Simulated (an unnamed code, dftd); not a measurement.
System: Si2H3, charge 0, doublet. Si2H3 (SMILES [SiH][SiH2], doublet).
B3LYP-D3(BJ)/def2-TZVP minimum from the unnamed code:
```xyz
5

Si     1.1161    -0.5408    -0.0117
Si    -0.9794     0.3817     0.0185
H      1.6917     0.8646     0.1007
H     -1.3798     1.7919    -0.2380
H     -2.2258    -0.4283     0.0422
```
Charge 0, spin multiplicity 2.

Wanted: enthalpy of formation at 298 K (by atomisation, with harmonic B3LYP-D3(BJ) thermal terms and the atoms' measured values of the G2/97 table; no spin-orbit terms), in kJ/mol. Radicals and triplets start from unrestricted determinants; spin-orbit coupling is neglected. Correlated methods leave the cores frozen. Rows without X2C or -DK are non-relativistic. CBS(X,Y): correlation extrapolated as X^-3, Hartree-Fock from the larger set. A bracket is a step between two methods taken in the basis named. The functionals are non-relativistic, so their misses hold any scalar relativity. Double hybrids freeze cores in their MP2 part. '+ core + X2C': CCSD(T) terms for core correlation (cc-pwCVTZ, 1s frozen past Ne) and scalar relativity (cc-pVTZ-DK). For partners of very few electrons the exact lower level stands in for a higher one. The UHF reference of H3Si2 ([SiH][SiH2], doublet) is spin-contaminated (<S^2> up to 0.19 over the pure value in the sets run).

```json
[
 {"level": "r2SCAN-D4/def2-TZVPD", "program": "unnamed code + dftd4", "enthalpy of formation at 298 K (kJ/mol)": "378.3", "difference against the last row": "-11.7"},
 {"level": "B3LYP/def2-TZVPD", "program": "unnamed code", "enthalpy of formation at 298 K (kJ/mol)": "395.9", "difference against the last row": "5.9"},
 {"level": "wB97M-V/def2-TZVPD", "program": "unnamed code", "enthalpy of formation at 298 K (kJ/mol)": "387.4", "difference against the last row": "-2.6"},
 {"level": "B2PLYP-D3(BJ)/def2-TZVPD", "program": "unnamed code + dftd3", "enthalpy of formation at 298 K (kJ/mol)": "407.1", "difference against the last row": "17.1"},
 {"level": "B2GP-PLYP-D4/def2-TZVPD", "program": "unnamed code + dftd4", "enthalpy of formation at 298 K (kJ/mol)": "419.6", "difference against the last row": "29.6"},
 {"level": "MP2/cc-pV(Q+d)Z", "program": "unnamed code", "enthalpy of formation at 298 K (kJ/mol)": "445.2", "difference against the last row": "55.2"},
 {"level": "MP2/CBS(cc-pV(T+d)Z,cc-pV(Q+d)Z)", "program": "unnamed code", "enthalpy of formation at 298 K (kJ/mol)": "431.1", "difference against the last row": "41.1"},
 {"level": "CCSD/cc-pV(Q+d)Z", "program": "unnamed code", "enthalpy of formation at 298 K (kJ/mol)": "420.7", "difference against the last row": "30.7"},
 {"level": "CCSD(T)/cc-pV(D+d)Z", "program": "unnamed code", "enthalpy of formation at 298 K (kJ/mol)": "500.0", "difference against the last row": "110.0"},
 {"level": "CCSD(T)/cc-pV(T+d)Z", "program": "unnamed code", "enthalpy of formation at 298 K (kJ/mol)": "429.1", "difference against the last row": "39.1"},
 {"level": "CCSD(T)/CBS(cc-pV(T+d)Z,cc-pV(Q+d)Z) + core + X2C", "program": "unnamed code", "enthalpy of formation at 298 K (kJ/mol)": "392.5", "difference against the last row": "2.5"},
 {"level": "CCSDT(Q)/cc-pV(D+d)Z", "program": "unnamed code", "enthalpy of formation at 298 K (kJ/mol)": "496.8", "difference against the last row": "106.8"},
 {"level": "CCSDT(Q)/cc-pV(T+d)Z", "program": "unnamed code", "enthalpy of formation at 298 K (kJ/mol)": "426.5", "difference against the last row": "36.5"},
 {"level": "CCSD(T)/CBS(cc-pV(T+d)Z,cc-pV(Q+d)Z) + [CCSDT(Q) - CCSD(T)]/cc-pV(D+d)Z + core + X2C", "program": "unnamed code", "enthalpy of formation at 298 K (kJ/mol)": "389.4", "difference against the last row": "-0.6"},
 {"level": "CCSD(T)/CBS(cc-pV(T+d)Z,cc-pV(Q+d)Z) + [CCSDT(Q) - CCSD(T)]/cc-pV(T+d)Z + core + X2C", "program": "unnamed code", "enthalpy of formation at 298 K (kJ/mol)": "390.0", "difference against the last row": "0.0"}
]
```
